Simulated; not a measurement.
Reactions of H$_{5}$OPSi (`OP[SiH3]`).

Gas-phase electronic energies from the program, PBE0-D4/def2-TZVP geometries. CBS: MP2 limit from def2 TZ/QZ plus the TZ coupled-cluster correction, frozen cores. This one scheme is used for every species. DFT in def2-TZVPP. def2 core potentials past Kr. For Ga, In, Se outer-core shells are correlated without core-valence functions, which leaves a few kJ/mol of doubt a bond. Scalar relativity is left out up to krypton. One conformer a species, not always the lowest.

```json
{"reaction": "`OP[SiH3]` + `[SH][AlH][SH]` → `[SiH3]P` + `[OH][Al]([SH])[SH]`", "PBE0-D4 (kcal/mol)": "-37.6", "CCSD(T)/CBS(def2) (kcal/mol)": "-39.2"}
{"reaction": "`OP[SiH3]` + `O=C1C[SiH]1[SiH2]O` → `O=C1C[SiH]1[SiH3]` + `O[SiH2]PO`", "PBE0-D4 (kcal/mol)": "-2.6", "CCSD(T)/CBS(def2) (kcal/mol)": "-2.6"}
{"reaction": "`OP[SiH3]` + `[CH3][GaH][SH]` → `OP([SiH3])S` + `[CH3][GaH2]`", "PBE0-D4 (kcal/mol)": "16.7", "CCSD(T)/CBS(def2) (kcal/mol)": "18.5"}
{"reaction": "`OP[SiH3]` + `FB[SeH]` → `OP[SiH2][SeH]` + `BF`", "PBE0-D4 (kcal/mol)": "2.6", "CCSD(T)/CBS(def2) (kcal/mol)": "2.1"}
{"reaction": "`OP[SiH3]` + `FCSC[SiH3]` → `OP([SiH3])[SiH3]` + `CSCF`", "PBE0-D4 (kcal/mol)": "-7.7", "CCSD(T)/CBS(def2) (kcal/mol)": "-6.0"}
{"reaction": "`OP[SiH3]` + `C=C(S)[SiH2][SiH3]` → `OP[SiH2][SiH3]` + `C=C([SiH3])S`", "PBE0-D4 (kcal/mol)": "-0.7", "CCSD(T)/CBS(def2) (kcal/mol)": "-0.8"}
{"reaction": "`OP[SiH3]` + `C=N[SiH](N)O` → `C=N[SiH](N)[SiH3]` + `OPO`", "PBE0-D4 (kcal/mol)": "19.3", "CCSD(T)/CBS(def2) (kcal/mol)": "21.1"}
{"reaction": "`OP[SiH3]` + `[InH3]` → `O[PH][InH2]` + SiH₄", "PBE0-D4 (kcal/mol)": "-6.7", "CCSD(T)/CBS(def2) (kcal/mol)": "-8.0"}
```

Largest T1 diagnostic: 0.017, for `O=C1C[SiH]1[SiH3]`.

Wall-clock times of runs on species here (4 to 13 atoms): PBE0-D4/def2-TZVPP single point (25 runs), 0.3 to 5.5 s each; PBE0-D4/def2-TZVP relaxation (25 runs), 1.9 s to 1.7 min each; CCSD(T)/def2-TZVPP single point (25 runs), 0.8 s to 4.7 min each; PBE0-D4/def2-TZVP vibrational analysis (18 runs), 2.1 s to 2.9 min each. They ran on 2 to 4 threads of various AMD EPYC, Arm Neoverse and Intel Xeon processors (where recorded). Some hosts were shared, so the times are rough. The program was a development build.
